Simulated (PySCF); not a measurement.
**Question.** Write Cartesian coordinates for `O=c1cc1[SiH3]` as optimised with PBE0/cc-pVDZ.

**Answer.** 
```
atom  x, y, z in Å
O1     2.4361   -1.4321    0.4326
C2     1.7389   -0.4887    0.1709
C3     1.5301    0.8662   -0.2046
C4     0.4239    0.1048    0.0034
Si5   -1.4525    0.0138    0.0205
H6     1.8490    1.8732   -0.4837
H7    -1.8766   -0.3711    1.4011
H8    -2.0380    1.3378   -0.3583
H9    -1.8651   -1.0396   -0.9562
```

Orientation and origin are arbitrary. Atoms count from 1 in this order. The 3-membered ring C2–C3–C4 has internal angles of 56.4° to 62.9°. Si5 (SiH3 silicon) is tetrahedral (angles from 107.7° to 110.5°). The 5 heavy atoms lie in one plane (0.001 Å rms). The 3 C–C bonds span 1.359 Å (C3–C4, drawn aromatic) to 1.452 Å (C2–C4, drawn aromatic), a spread of 0.093 Å.

Bonds between heavy atoms (Å): O1=C2 1.202, C2–C3 1.421, C3–C4 1.359, C4–Si5 1.879, C2–C4 1.452.

Theory: PBE0/cc-pVDZ geometry optimisation, gas phase (PySCF 2.14.0).

Point group: Cs (every atom within 0.08 Å of its image). PBE0/cc-pVDZ frequencies: not computed here.

Timing: the PBE0/cc-pVDZ geometry optimisation behind this (9 atoms in its input) took 7.1 s (wall time) on one thread of Arm Neoverse V2, with a peak memory of 0.53 GiB. The host was shared, so the time is rough.
